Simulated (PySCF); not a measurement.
Phenylboronic acid, C6H7BO2.
Bonds: O1–B2, B2–O3, B2–C4, C4–C5 (aromatic), C5–C6 (aromatic), C6–C7 (aromatic), C7–C8 (aromatic), C8–C9 (aromatic), C4–C9 (aromatic). Hydrogens: H10 on O1; H11 on O3; H12 on C5; H13 on C6; H14 on C7; H15 on C8; H16 on C9.

Level: CAM-B3LYP/def2-SVPD in PySCF, non-relativistic, on one gas-phase PBE0-D3(BJ)/def2-SVP geometry that isn't relaxed in the solvent. The solvent is an IEF-PCM continuum (Bondi radii, 1.10 Å for H, scaled by 1.2), and excitations are vertical TDDFT with non-equilibrium linear response and a frozen core. Specific hydrogen bonds and non-electrostatic terms are outside this model.

Gas-phase singlets (H = HOMO, L = LUMO):

```
state  E (eV)  λ (nm)      f  leading configuration
   S1   5.271     235  0.008                H→L 38%
   S2   5.874     211  0.104              H-1→L 43%
   S3   6.815     182  0.012            H-1→L+1 71%
   S4   6.853     181  0.233              H→L+1 32%
   S5   6.856     181  0.171              H→L+1 39%
```

Problem. Give the list for cyclohexane (ε = 2.017), n² = 2.04.

Solution. 
```csv
state,E (eV),λ (nm),f,leading configuration,change by rank (eV)
S1,5.261,236,0.013,H→L 41%,-0.010
S2,5.821,213,0.161,H-1→L 48%,-0.053
S3,6.687,185,0.538,H-1→L+2 33%,-0.128
S4,6.703,185,0.832,H→L+2 41%,-0.150
S5,6.870,180,0.001,H-1→L+1 63%,+0.014
```

Problem. What are the lowest 5 singlets in chloroform (ε = 4.711)?

Solution. 
| state | E (eV) | λ (nm) | f | leading configuration | change by rank (eV) |
| --- | --- | --- | --- | --- | --- |
| S1 | 5.264 | 236 | 0.013 | H→L 44% | -0.007 |
| S2 | 5.822 | 213 | 0.165 | H-1→L 51% | -0.052 |
| S3 | 6.687 | 185 | 0.540 | H-1→L+2 38% | -0.128 |
| S4 | 6.702 | 185 | 0.834 | H→L+2 47% | -0.151 |
| S5 | 6.911 | 179 | 0.000 | H-1→L+1 52% | +0.055 |

Problem. How do the frontier levels move from gas to chloroform?

Solution. 
```csv
orbital,gas (eV),solvent (eV),change (eV)
LUMO+2,0.74,0.77,+0.03
LUMO+1,0.61,0.72,+0.11
LUMO,0.13,0.15,+0.02
HOMO,-8.59,-8.59,0.00
HOMO-1,-8.65,-8.62,+0.03
HOMO-2,-10.62,-10.57,+0.05
HOMO-3,-10.92,-10.92,0.00
```

The HOMO–LUMO gap goes from 8.72 to 8.73 eV.

Cost: about 1.9 min of CPU time on one thread; the machine was shared, so the figure is rough. This is the whole response run at CAM-B3LYP/def2-SVPD in chloroform, SCF included.

Conformer computed: `[OH:1][B:2]([OH:3])[c:4]1[cH:5][cH:6][cH:7][cH:8][cH:9]1`: O1–B2–C4–C5 3°, H–O1–B2–O3 0°, H–O3–B2–O1 -179°.
